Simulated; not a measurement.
Dispersion coefficients C6 (hartree bohr^6) between ground-configuration atoms and ions, from the Casimir-Polder integral (3/pi) of alpha_A(iw) alpha_B(iw). Method: scalar-relativistic Kohn-Sham, LDA (Slater exchange, Perdew-Wang correlation), spin-polarised, spherical densities, finite nucleus; open shells are filled with parallel spins first; Fermi nuclear charge, rms radius of each element as measured or else 0.836 A^(1/3) + 0.57 fm; computed with a radial shooting solver on a logarithmic mesh with Libxc functionals. Response by self-consistent Sternheimer equations with the Hartree and adiabatic LDA kernel, the relativistic mass of each level held fixed and spin-orbit coupling left out. For heavy and open-shell atoms this level of theory can miss by tens of per cent.

| C6 | Ca | Sc+ | Ti2+ | V3+ | Cr4+ | Mn5+ | Fe6+ | Co7+ | Ni8+ |
|---|---|---|---|---|---|---|---|---|---|
| Ca | 1953 |  |  |  |  |  |  |  |  |
| Sc+ | 808.7 | 344.9 |  |  |  |  |  |  |  |
| Ti2+ | 123.5 | 59.31 | 15.77 |  |  |  |  |  |  |
| V3+ | 61.07 | 30.67 | 9.434 | 5.917 |  |  |  |  |  |
| Cr4+ | 38.08 | 19.54 | 6.447 | 4.152 | 2.962 |  |  |  |  |
| Mn5+ | 26.40 | 13.71 | 4.716 | 3.089 | 2.229 | 1.692 |  |  |  |
| Fe6+ | 19.42 | 10.17 | 3.597 | 2.385 | 1.736 | 1.326 | 1.045 |  |  |
| Co7+ | 14.85 | 7.828 | 2.825 | 1.890 | 1.385 | 1.064 | 0.8426 | 0.6817 |  |
| Ni8+ | 11.68 | 6.185 | 2.268 | 1.529 | 1.127 | 0.8694 | 0.6910 | 0.5609 | 0.4628 |

Static polarisabilities (bohr^3): Ca ([Ar] 4s2) 146.5, Sc+ ([Ar] 3d1 4s1) 52.78, Ti2+ ([Ar] 3d2) 5.271, V3+ ([Ar] 3d2) 2.304, Cr4+ ([Ar] 3d2) 1.372, Mn5+ ([Ar] 3d2) 0.9293, Fe6+ ([Ar] 3d2) 0.6738, Co7+ ([Ar] 3d2) 0.5100, Ni8+ ([Ar] 3d2) 0.3979. The combination rule 2 Ca Cb / ((alpha_b/alpha_a) Ca + (alpha_a/alpha_b) Cb) gives 1.728 for Cr4+-Fe6+, against 1.736 from the integral.

Timing: 9 timed runs behind this took 1.6 to 1.8 s of wall time each (median 1.7 s), on one thread (processor not recorded).
